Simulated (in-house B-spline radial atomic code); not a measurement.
Orbital energies and mean radii along the 5-electron series, configuration [He] 2s2 2p1. The effective charge is n√(-2ε), a non-relativistic measure. Computed with a radial B-spline atomic code at the basis-set limit: Dirac-Hartree-Fock, average of the configuration, finite nuclei.

```tsv
ion	Z	energy of 2s1/2 (Eh)	mean radius of 2s1/2 (bohr)	energy of 2p1/2 (Eh)	mean radius of 2p1/2 (bohr)	energy of 2p3/2 (Eh)	mean radius of 2p3/2 (bohr)	effective charge of 2s1/2
Fr82+	87	-1026.68	0.059407	-1016.26	0.04811	-900.14	0.056833	90.628
Ra83+	88	?	?	?	?	?	?	?
Ac84+	89	-1085.09	0.057483	-1074.15	0.046436	-944.63	0.055415	93.17
Th85+	90	?	?	?	?	?	?	?
Pa86+	91	-1146	0.055627	-1134.55	0.044818	-990.27	0.054057	95.75
U87+	92	-1177.39	0.054726	-1165.72	0.044029	-1013.52	0.0534	97.052
Np88+	93	-1209.55	0.053835	-1197.58	0.043251	-1037.07	0.052757	98.369
Pu89+	94	-1242.31	0.052963	-1230.13	0.042486	-1060.91	0.052128	99.692
Am90+	95	-1275.85	0.052102	-1263.41	0.041732	-1085.05	0.051511	101.03
```

Task: Fill in the row of Ra83+.

Result: energy of 2s1/2 (Eh): -1055.57; mean radius of 2s1/2 (bohr): 0.058437; energy of 2p1/2 (Eh): -1044.9; mean radius of 2p1/2 (bohr): 0.047266; energy of 2p3/2 (Eh): -922.24; mean radius of 2p3/2 (bohr): 0.056116; effective charge of 2s1/2: 91.894.

Task: Fill in the row of Th85+.

Result: energy of 2s1/2 (Eh): -1115.2; mean radius of 2s1/2 (bohr): 0.056549; energy of 2p1/2 (Eh): -1104.02; mean radius of 2p1/2 (bohr): 0.04562; energy of 2p3/2 (Eh): -967.3; mean radius of 2p3/2 (bohr): 0.054729; effective charge of 2s1/2: 94.454.

Task: How does the screening of 2s1/2 change?

Result: Z less the effective charge goes from -3.63 at Z = 87 to -6.03 at Z = 95; as the effective charge is taken from the energy by the non-relativistic formula, relativistic binding enters this too.

Time and hardware: 9 timed runs behind this took 0.24 to 0.65 s of wall time each (median 0.37 s), on one thread (processor not recorded).
